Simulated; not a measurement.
Harmonic frequencies (cm⁻¹) at PBE0-D4/def2-TZVP from the program: 48, 48, 178, 178, 184, 347, 362, 362, 517, 931, 944, 944.

Each molecule was computed in one conformer, which needn't be the lowest.

Q: Which molecule is it?
A. `O=C(F)C(=O)F`
B. `CC(=O)F`
C. `F[P+](F)(F)[Cu-][Br]`
D. `F[P+](F)(F)[Cu-][Cl]`

A: C.

Wall-clock times of runs on species here: PBE0-D4/def2-TZVP vibrational analysis (4 runs), 36 s to 2.3 min each. They ran on 2 to 4 threads of various AMD EPYC, Arm Neoverse and Intel Xeon processors, plus one NVIDIA H100 GPU for one of the runs. Shared hosts and GPUs; development build.
